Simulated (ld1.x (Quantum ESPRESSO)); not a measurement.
Scattering properties, RRKJ potential for S (Z = 16)

S, norm-conserving RRKJ (Kleinman–Bylander form), made with ld1.x (Quantum ESPRESSO) 7.5 (LDA (PZ), scalar-relativistic). Core [Ne], reference 3s2 3p4. Waves: 3p (bound): rc 1.30 bohr; 3s (bound): rc 1.35 bohr. Local part: the s channel. Core correction: a·sin(br)/r model core inside 0.95 bohr. rho0 = 0.01.

The phase is arctan(r·u′/u) with u = r·R(r), unwrapped; energies in Ry, scanned from -3 to 5 Ry. A pole is an energy at which the radial function vanishes at the test radius. The pseudo phase is shifted by a multiple of π to meet the all-electron one at the reference energy, and phase errors are pseudo minus all-electron; the curves can meet again beyond the range given. Levels narrower than the energy grid can be missing from the lists of poles.

For each channel, where are the poles, and over which energies does the pseudopotential scatter like the atom?

```json
{"channel": "s", "radius (bohr)": "1.50", "reference energy (Ry)": "-1.27", "poles, all-electron": "4.49", "poles, pseudo": "4.03", "unbroken range about the reference energy with phases within 0.05 rad": "the whole range", "phase error 1 Ry above the reference energy (rad)": "-0.004"}
{"channel": "p", "radius (bohr)": "1.50", "reference energy (Ry)": "-0.52", "poles, all-electron": "none", "poles, pseudo": "4.95", "unbroken range about the reference energy with phases within 0.05 rad": "the whole range", "phase error 1 Ry above the reference energy (rad)": "-0.007"}
```

Phases in the p channel:

```tsv
E (Ry)	all-electron	pseudo
-3.00	1.058	1.053
-2.76	1.026	1.021
-2.52	0.989	0.985
-2.28	0.946	0.942
-2.04	0.894	0.890
-1.80	0.833	0.829
-1.56	0.758	0.755
-1.32	0.666	0.664
-1.08	0.553	0.552
-0.84	0.415	0.414
-0.60	0.248	0.248
-0.36	0.055	0.055
-0.12	-0.154	-0.156
0.12	-0.363	-0.367
0.36	-0.556	-0.561
0.60	-0.722	-0.730
0.84	-0.860	-0.869
1.08	-0.972	-0.983
1.32	-1.063	-1.076
1.56	-1.138	-1.152
1.80	-1.200	-1.214
2.04	-1.252	-1.267
2.28	-1.296	-1.312
2.52	-1.333	-1.350
2.76	-1.366	-1.383
3.00	-1.394	-1.413
3.24	-1.419	-1.439
3.48	-1.442	-1.462
3.72	-1.462	-1.484
3.96	-1.481	-1.503
4.20	-1.498	-1.521
4.44	-1.513	-1.538
4.68	-1.527	-1.554
4.92	-1.541	-1.569
```

Cost: the calculation behind this needed 1.1 s (wall time) on one thread (processor not recorded).
